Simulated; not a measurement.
Someone proposes this structure and relaxes it. C5H6Si (intended: SMILES [SiH]1=CC=CC=C1), flat start with 0.12 A of noise.

```xyz
12

Si     1.5515     0.0537    -0.0636
C      0.6359    -1.3310     0.0530
C     -0.7466    -1.4289    -0.1816
C     -1.6526     0.1157     0.1662
C     -0.7679     1.3402     0.0789
C      0.7832     1.4803    -0.1456
H      2.9878     0.0127     0.1664
H      1.4767    -2.4130    -0.0869
H     -1.4766    -2.5077     0.0403
H     -2.6981     0.0229    -0.0936
H     -1.4579     2.2597     0.0807
H      1.3646     2.3954    -0.0142
```
Charge 0, spin multiplicity 1.

Level of theory: PBE-D3(BJ)/def2-TZVP, restricted.

After 8 energy evaluations the energy has fallen by 496.7 kJ/mol and the intended bonds are there. The end point (C2v): minimum.

Final geometry:
```xyz
12

Si     1.6619     0.0110     0.0113
C      0.6519    -1.4471    -0.0110
C     -0.7352    -1.2513    -0.0181
C     -1.3879    -0.0092    -0.0092
C     -0.7519     1.2415     0.0081
C      0.6324     1.4556     0.0196
H      3.1485     0.0209     0.0218
H      1.0361    -2.4682    -0.0194
H     -1.3754    -2.1401    -0.0319
H     -2.4795    -0.0164    -0.0165
H     -1.4040     2.1217     0.0128
H      1.0030     2.4817     0.0327
```

Bonds are judged by distance (1.2 times the sum of covalent radii, 1.32 for bridging hydrogen, 1.5 where pieces are held stiffly; atoms across a flat four-ring of two O, N, S or halogen bridges, and doubly bridged s-block atoms, are not joined).
